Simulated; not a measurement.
Tc2+, 41 electrons, occupied as [Kr] 4d5.

Method: Dirac Kohn-Sham, LDA (Slater exchange, Perdew-Wang correlation), spin-unpolarised, spherical densities, point nucleus; open shells are shared between the two j in proportion to 2j + 1; speed of light set to 411.108 atomic units (3 times the physical value, a model run); computed with a radial shooting solver on a logarithmic mesh with Libxc functionals.

Energy parts (eV):
| part | energy |
|---|---|
| total | -114555.035 |
| kinetic | 114942.779 |
| electron-nucleus | -272519.901 |
| Hartree | 46327.849 |
| exchange-correlation | -3305.762 |

Orbitals (lengths in bohr, moments of r in powers of bohr; <r^-3> diverges for s and p1/2):
orbital,occ.,eigenvalue (eV),<r^-3>
1s1/2,2,-20365.98,-
2s1/2,2,-2874.828,-
2p1/2,2,-2656.953,-
2p3/2,4,-2644.513,2497
3s1/2,2,-512.0483,-
3p1/2,2,-427.4346,-
3p3/2,4,-425.3659,417.5
3d3/2,4,-270.0113,62.50
3d5/2,6,-269.5869,62.16
4s1/2,2,-85.9101,-
4p1/2,2,-61.0836,-
4p3/2,4,-60.7696,63.50
4d3/2,2,-23.0247,5.303
4d5/2,3,-22.9896,5.269

The highest occupied level is 4d5/2 at -22.990 eV. The density falls to 0.001 e/bohr^3 at r = 3.53 bohr.

Cost: the run behind this needed 0.13 s of wall time on one thread (processor not recorded).
